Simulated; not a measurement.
Correlation energies from several functionals, in hartree. Species: Kr3+ [Ar] 3d10 4s2 4p3; No+ [Rn] 5f14 7s1; Fr [Rn] 7s1. All-electron calculation, non-relativistic Kohn-Sham, PBE, spin-polarised, spherical densities, point nucleus. Program: a radial shooting solver on a logarithmic mesh with Libxc functionals. Every spin shell is full or empty, so the densities are truly spherical. Functionals are evaluated on that one density, not self-consistently.

functional     Kr3+      No+       Fr
PW92        -3.0856  -10.936  -9.0781
VWN5        -3.1004  -10.978  -9.1140
Chachiyo    -3.0401  -10.826  -8.9815
PBEsol      -1.8655  -7.3349  -6.0040
LYP         -1.6224  -5.6243  -4.7038
AM05        -2.8541  -10.361  -8.5643
OP (B88)    -1.5618  -5.5457  -4.6133
revTPSS     -1.6551  -6.6330  -5.4103
B95         -1.9797  -8.2478  -6.6749
Tao-Mo      -1.5580  -6.4748  -5.2494

Cost: 3 timed runs behind this took 0.25 to 0.52 s of wall time each, on one thread (processor not recorded).
